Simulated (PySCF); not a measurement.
One of the candidates below gave these computed data.

All candidates are C5H9NO.

- UV, strongest line: among the 6 lowest singlet transitions: S2 at 6.07 eV (204 nm, f = 0.468) [TDDFT CAM-B3LYP/def2-SVPD]
- Dipole: 3.35 D [CAM-B3LYP/def2-SVPD]
- Polarisability: 76.1 au [CAM-B3LYP/def2-SVPD]
- Rotational structure: rotational constants A, B, C: 5.219, 1.703, 1.305 GHz [PBE0-D3(BJ)/def2-SVP]
- UV, first state: lowest singlet excitation: 4.92 eV (252 nm, f = 0.000) [TDDFT CAM-B3LYP/def2-SVPD]

Gas-phase values; electronic properties from PySCF, density fitting. Levels stand in brackets. The structure is a single PBE0-D3(BJ)/def2-SVP conformer in the gas phase; no vibrational or solvent corrections.

Question: Which candidate is it?
A. `CC(C)(C)N=C=O`
B. `O=C1CCCCN1`
C. `CC(C)=CC(N)=O`
D. `CC(=O)N=C(C)C`
E. `COC1=NCCC1`

Answer: C. It is `CC(C)=CC(N)=O`. Numbering: `[CH3:1][C:2]([CH3:3])=[CH:4][C:5]([NH2:6])=[O:7]`. Its formula, C5H9NO, gives 2 degrees of unsaturation: 0 rings and 2 π bonds in the structure found. By its constants the optimised geometry is an asymmetric top.

The others, at the same levels:
- `O=C1CCCCN1` fails: its computed lowest singlet excitation is 5.62 eV (221 nm, f = 0.001) (against 4.92 eV), static isotropic polarisability is 68.3 au (against 76.1 au) and rotational constant A is 4.622 GHz (against 5.219 GHz).
- `CC(=O)N=C(C)C` fails: its computed lowest singlet excitation is 4.70 eV (264 nm, f = 0.005) (against 4.92 eV), strongest line among the 6 lowest singlet transitions is S5 at 7.23 eV (172 nm, f = 0.149) (against S2 at 6.07 eV) and static isotropic polarisability is 73.1 au (against 76.1 au).
- `CC(C)(C)N=C=O` fails: its computed lowest singlet excitation is 6.45 eV (192 nm, f = 0.001) (against 4.92 eV), static isotropic polarisability is 70.9 au (against 76.1 au) and rotational constant A is 4.573 GHz (against 5.219 GHz).
- `COC1=NCCC1` fails: its computed lowest singlet excitation is 6.49 eV (191 nm, f = 0.001) (against 4.92 eV), strongest line among the 6 lowest singlet transitions is S3 at 7.32 eV (169 nm, f = 0.149) (against S2 at 6.07 eV) and static isotropic polarisability is 69.0 au (against 76.1 au).

Each candidate is one conformer, not necessarily the lowest. The conformers computed, where there is a choice (atom-mapped SMILES and torsion angles):
- `[CH3:1][C:2]([CH3:3])=[CH:4][C:5]([NH2:6])=[O:7]`: C2–C4–C5–N6 179°, H–N6–C5–C4 2°, H–N6–C5–C4 179°
- `[CH3:1][C:2](=[O:3])[N:4]=[C:5]([CH3:6])[CH3:7]`: C1–C2–N4–C5 117°
- `[CH3:1][C:2]([CH3:3])([CH3:4])[N:5]=[C:6]=[O:7]`: C1–C2–N5–C6 -59°

The conformers of `O=C1CCCCN1` and `COC1=NCCC1` aren't listed.

Wall time of the runs with 16 atoms in the input: PBE0-D3(BJ)/def2-SVP geometry optimisation (3 runs), 40 to 68 s each; TDDFT CAM-B3LYP/def2-SVPD (5 runs), 31 s to 2.9 min each. They ran on one thread of various Arm Neoverse and Intel Xeon processors (where recorded). Each time covers all that its run computed. Some hosts were shared with other jobs, which can slow a run.
